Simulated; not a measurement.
A set of 12 reactions (atomization), with CCSD(T)/CBS values in kJ/mol:

```tsv
reaction	ΔE
`[OH][Ga]([Cl])[Br]` → Br• + Cl• + Ga• + H• + O•	1542.8
`[SiH2]B([SiH3])[SiH3]`• → B• + 8 H• + 3 Si•	3459.9
`B[SiH2][AsH]C` → As• + B• + C• + 8 H• + Si•	3762.2
`C[SiH2]CSS` → 2 C• + 8 H• + 2 S• + Si•	4402.1
`B/C=C1\O[SiH2]1` → B• + 2 C• + 5 H• + O• + Si•	3819.2
`N[CH2][SbH][CH]=O` → 2 C• + 6 H• + N• + O• + Sb•	3840.9
`C=C[Si](N)(N)O` → 2 C• + 8 H• + 2 N• + O• + Si•	5507.2
`[CH2]1[AlH][CH2][SiH2]1` → Al• + 2 C• + 7 H• + Si•	3776.9
`[NH3+][Al-]([Cl])([Cl])[Cl]` → Al• + 3 Cl• + 3 H• + N•	2719.4
`[SH][SnH2][SH]` → 4 H• + 2 S• + Sn•	1815.1
`OB1OCS1` → B• + C• + 3 H• + 2 O• + S•	3379.0
`[SiH2]1[SiH2][SiH2][SiH2][SiH2][SiH2]1` → 12 H• + 6 Si•	5334.7
```

Gas-phase electronic energies from the program, PBE0-D4/def2-TZVP geometries. CCSD(T)/CBS adds triple-zeta CCSD(T) − MP2 to the extrapolated MP2 energy (def2 sets, frozen cores). This one scheme is used for every species, atoms too. DFT in def2-TZVPP. B3LYP here is the variant with VWN-RPA as its local correlation; programs differ in this. No spin–orbit coupling; open shells (•) take unrestricted orbitals. Spin–orbit coupling would lower the free atoms: a little for Al, B, C, Cl, O, S, Si; clearly for Br, Ga; strongly for Sn. def2 core potentials past Kr. Bonds to As, Br, Ga, Sb, Sn are less sure, by a few kJ/mol each and by 10 to 20 or more in all where they break to atoms, as the def2 sets lack core-valence functions. Scalar relativity is left out up to krypton. One conformer a species, not always the lowest.

(1) Give the mean, mean absolute and largest difference (level minus CCSD(T)/CBS, kJ/mol) for: PBE-D4, r2SCAN-D4, PBE0-D4, B3LYP-D4, ωB97M-V, B2PLYP, r2SCAN, PBE0, B3LYP, MP2/def2-TZVPP, SCS-MP2/def2-TZVPP, CCSD/def2-TZVPP, MP2/def2-QZVPP, SCS-MP2/def2-QZVPP. (Estimate.)

The largest T1 diagnostic in the set is 0.018, for Al• (customary mark 0.045).

CCSD(T)/CBS is a level of theory with its own doubt, and the functionals carry their triple-zeta basis error, so these figures describe this set and don't rank the functionals.

Answers

(1) The program gave:
| level | mean | mean absolute | largest |
| --- | --- | --- | --- |
| PBE-D4 | 41.7 | 55.4 | 133.1 |
| r2SCAN-D4 | 11.4 | 20.1 | 52.3 |
| PBE0-D4 | -8.0 | 21.1 | -45.4 |
| B3LYP-D4 | -7.8 | 24.5 | -62.3 |
| ωB97M-V | 6.7 | 17.0 | 31.7 |
| B2PLYP | -55.2 | 55.2 | -126.3 |
| r2SCAN | 4.7 | 19.2 | 47.5 |
| PBE0 | -31.6 | 37.3 | -103.5 |
| B3LYP | -52.3 | 52.3 | -124.7 |
| MP2/def2-TZVPP | -66.6 | 76.3 | -213.8 |
| SCS-MP2/def2-TZVPP | -70.2 | 70.2 | -151.6 |
| CCSD/def2-TZVPP | -155.8 | 155.8 | -254.0 |
| MP2/def2-QZVPP | -6.6 | 48.5 | -128.8 |
| SCS-MP2/def2-QZVPP | -2.4 | 21.4 | -54.2 |

Wall times of runs on species here (5 to 18 atoms): PBE-D4/def2-TZVPP single point (12 runs), 1 to 11 s each on 2 to 4 threads, plus one NVIDIA H100 GPU for 2 of the runs; r2SCAN-D4/def2-TZVPP single point (12 runs), 1.8 to 17 s each on 2 to 4 threads, plus one NVIDIA H100 GPU for 2 of the runs; MP2/def2-QZVPP single point (12 runs), 4.7 to 42 s each on 2 to 4 threads, plus one NVIDIA H100 GPU for 3 of the runs; PBE0-D4/def2-TZVP vibrational analysis (7 runs), 38 s to 9 min each on 2 to 4 threads. They ran on various AMD EPYC, Arm Neoverse and Intel Xeon processors (where recorded). Some hosts and some GPUs were shared with other jobs. The program was a development build.
